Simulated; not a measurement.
Results of a calculation; reference values are marked as such.
The tantalum ion Ta+, configuration [Kr] 4d10 4f14 5s2 5p5.75 5d3 6s1 5f0.25 (fractional occupations, a model configuration). Code: a radial shooting solver on a logarithmic mesh with Libxc functionals. Model: scalar-relativistic Kohn-Sham, PBEsol, spin-polarised, spherical densities, point nucleus; open shells are filled with parallel spins first (spin-orbit coupling, left out, can overturn this in heavy ions).

Local quantities along the radius. ELF = 1/(1 + alpha^2) is the electron localisation function; alpha = (tau - tau_W)/tau_unif compares the Pauli kinetic energy density with that of the uniform gas (summed over spins); r v_xc is r times the local exchange-correlation potential of spin up (hartree bohr); 4 pi r^2 rho is in e/bohr. tau is taken from the large components.

| r (bohr) | ELF | alpha | r v_xc | 4 pi r^2 rho |
|---|---|---|---|---|
| 0.001371 | 0.999 | 0.02491 | -0.1331 | 11.73 |
| 0.001934 | 0.999 | 0.02809 | -0.1653 | 19.31 |
| 0.002728 | 0.999 | 0.03372 | -0.2077 | 30.74 |
| 0.003848 | 0.998 | 0.04393 | -0.2605 | 46.65 |
| 0.005428 | 0.996 | 0.06381 | -0.3223 | 66.20 |
| 0.007656 | 0.989 | 0.1068 | -0.3888 | 85.67 |
| 0.0108 | 0.957 | 0.2129 | -0.4512 | 98.16 |
| 0.01523 | 0.799 | 0.5016 | -0.4980 | 97.73 |
| 0.02149 | 0.438 | 1.134 | -0.5280 | 89.44 |
| 0.03031 | 0.351 | 1.359 | -0.5906 | 93.26 |
| 0.04275 | 0.623 | 0.7784 | -0.7447 | 119.0 |
| 0.06031 | 0.736 | 0.5994 | -0.8738 | 133.5 |
| 0.08507 | 0.456 | 1.092 | -0.8984 | 111.0 |
| 0.12 | 0.417 | 1.183 | -0.9959 | 107.1 |
| 0.1693 | 0.720 | 0.6237 | -1.203 | 121.0 |
| 0.2388 | 0.442 | 1.125 | -1.140 | 78.97 |
| 0.3368 | 0.390 | 1.252 | -1.211 | 64.22 |
| 0.4751 | 0.713 | 0.6339 | -1.436 | 70.56 |
| 0.6701 | 0.475 | 1.051 | -1.296 | 37.95 |
| 0.9453 | 0.383 | 1.268 | -1.176 | 18.51 |
| 1.333 | 0.575 | 0.8599 | -1.163 | 10.35 |
| 1.881 | 0.399 | 1.227 | -1.022 | 4.007 |
| 2.653 | 0.380 | 1.277 | -0.8966 | 1.462 |
| 3.742 | 0.342 | 1.387 | -0.6424 | 0.4292 |
| 5.279 | 0.013 | 8.884 | -0.4318 | 0.06000 |
| 7.446 | 0.001 | 31.51 | -0.3275 | 0.02012 |
| 10.5 | 0.004 | 15.83 | -0.5175 | 0.02877 |
| 14.82 | 0.002 | 21.16 | -0.3358 | 0.01316 |
| 20.9 | 0.000 | 74.92 | -0.2678 | 0.001400 |

On this mesh the ELF has minima near r = 0.026, 0.10, 0.28, 0.80, 2.2 bohr, which separate the shells, and maxima near 0.060 (0.74), 0.17 (0.72), 0.48 (0.71), 1.3 (0.57), 3.2 (0.41).

The calculation behind this took 0.7 s of wall time on one thread of Intel Xeon Platinum 8259CL. The host was shared with other jobs.
